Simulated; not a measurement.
The table gives one normalised radial function P(r) = r R(r) of Th38+ in [Kr] 4d10 4f6 (r in bohr). Calculated with a radial shooting solver on a logarithmic mesh with Libxc functionals: scalar-relativistic Kohn-Sham, XLYP, spin-polarised, spherical densities, point nucleus; open shells are filled with parallel spins first (spin-orbit coupling, left out, can overturn this in heavy ions).

r          P
0.0005558   0.0000
0.0007065   0.0000
0.0008982   0.0000
0.001142    0.0000
0.001463    0.0000
0.00186     0.0000
0.002365    0.0000
0.003006    0.0000
0.003821    0.0000
0.004858    0.0000
0.006225    0.0001
0.007914    0.0002
0.01006     0.0004
0.01279     0.0009
0.01626     0.0022
0.02067     0.0052
0.02649     0.0120
0.03367     0.0265
0.0428      0.0566
0.05441     0.1158
0.06917     0.2249
0.08794     0.4102
0.1118      0.6933
0.1433      1.0824
0.1821      1.4895
0.2315      1.7985
0.2943      1.8608
0.3741      1.5980
0.4756      1.0941
0.6095      0.5485
0.7748      0.1945
0.985       0.0435

Which n and l does it have? It may be an empty orbital.

Answer. n = 4, l = 3: the number of nodes gives n - l - 1 = 0, the rise at small r (about r^(l+1), flatter next to the nucleus through relativity) gives l, and the extent must fit the shell. The curve is that of 4f down; the table hardly tells the two spins apart. 4f down (empty): eigenvalue -1634.5 eV, 0 radial nodes, <r> = 0.324 bohr, 90 % of the charge inside 0.488 bohr.

Time and hardware: the run behind this needed 0.25 s of wall time on one thread (processor not recorded).
